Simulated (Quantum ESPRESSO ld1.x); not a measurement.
The numbers below are computed, except where a source is named.
Am, 95 electrons, occupied as [Rn] 5f7 7s2. Level of theory: Dirac Kohn-Sham, PBEsol, spin-unpolarised, spherical densities, point nucleus; open shells fill j = l - 1/2 first (ld1.x of Quantum ESPRESSO 7.5).

Unscreened Slater integrals over Kohn-Sham orbitals (hartree). Large and small components are both included.

F0(5f7/2,5f7/2): 0.65638
F2(5f7/2,5f7/2): 0.31329
F4(5f7/2,5f7/2): 0.20092
F6(5f7/2,5f7/2): 0.14628
F0(5f7/2,5f5/2): 0.67095
F2(5f7/2,5f5/2): 0.32146
F4(5f7/2,5f5/2): 0.20648
G2(5f7/2,5f5/2): 0.32103
G4(5f7/2,5f5/2): 0.20627
G6(5f7/2,5f5/2): 0.15030
F0(5f7/2,7s1/2): 0.28062
G3(5f7/2,7s1/2): 0.019936
F0(5f7/2,6p3/2): 0.54314
F2(5f7/2,6p3/2): 0.24008
G2(5f7/2,6p3/2): 0.16803
G4(5f7/2,6p3/2): 0.12103
F0(5f5/2,5f5/2): 0.68623
F2(5f5/2,5f5/2): 0.33038
F4(5f5/2,5f5/2): 0.21262
F0(5f5/2,7s1/2): 0.28198
G3(5f5/2,7s1/2): 0.017745
F0(5f5/2,6p3/2): 0.55127
F2(5f5/2,6p3/2): 0.24023
G2(5f5/2,6p3/2): 0.16297
G4(5f5/2,6p3/2): 0.11826
F0(7s1/2,7s1/2): 0.22218
F0(7s1/2,6p3/2): 0.27474
G1(7s1/2,6p3/2): 0.031082
F0(6p3/2,6p3/2): 0.49275
F2(6p3/2,6p3/2): 0.26764

Cost: the calculation behind this took 1.1 s of wall time on one thread (processor not recorded).
